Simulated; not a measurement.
Reactions of CH4ClISi, SMILES `C[SiH](Cl)I`.

Gas-phase electronic energies from the program, PBE0-D4/def2-TZVP geometries. CCSD(T)/CBS adds triple-zeta CCSD(T) − MP2 to the extrapolated MP2 energy (def2 sets, frozen cores). This one scheme is used for every species. Elements past krypton have def2 core potentials. For Ge, I outer-core shells are correlated without core-valence functions, which leaves a few kJ/mol of doubt a bond. Scalar relativity is left out up to krypton. Each species was taken in one conformer, which may not be the lowest.

Problem. Order these by ΔE at CCSD(T)/CBS, lowest first. (Best estimate.)
A. `C[SiH](Cl)I` + `[NH2][AlH2]` → `C[SiH](Cl)[NH][AlH2]` + HI
B. `C[SiH](Cl)I` + H–F → `F[SiH](Cl)I` + CH₄
C. `C[SiH](Cl)I` → `CI` + `[SiH]Cl`
D. `C[SiH](Cl)I` + `BN` → `BN[SiH](C)Cl` + HI
E. `C[SiH](Cl)I` + `NCO[SiH3]` → `NC[SiH](Cl)I` + `CO[SiH3]`
F. `C[SiH](Cl)I` + `[OH][GeH2][OH]` → `C[O][GeH2][OH]` + `Cl[SiH2]I`
G. `C[SiH](Cl)I` → `[SiH3]C(Cl)I`
H. `C[SiH](Cl)I` + SiH₄ → `C[SiH]([SiH3])I` + HCl

Solution. B (-1.32 eV), A (+0.20 eV), D (+0.38 eV), E (+0.60 eV), H (+1.00 eV), F (+1.20 eV), G (+3.28 eV), C (+3.51 eV).

Largest T1 diagnostic: 0.013, for `[SiH]Cl`.

Wall times of runs on species here (2 to 12 atoms): PBE0-D4/def2-TZVP relaxation (21 runs), 0.65 to 63 s each; PBE0-D4/def2-TZVP vibrational analysis (18 runs), 1.2 s to 3.9 min each. They ran on 2 to 4 threads of Arm Neoverse V1 or Arm Neoverse V2 (where recorded). Some hosts were shared, so the times are rough. The program was a development build.
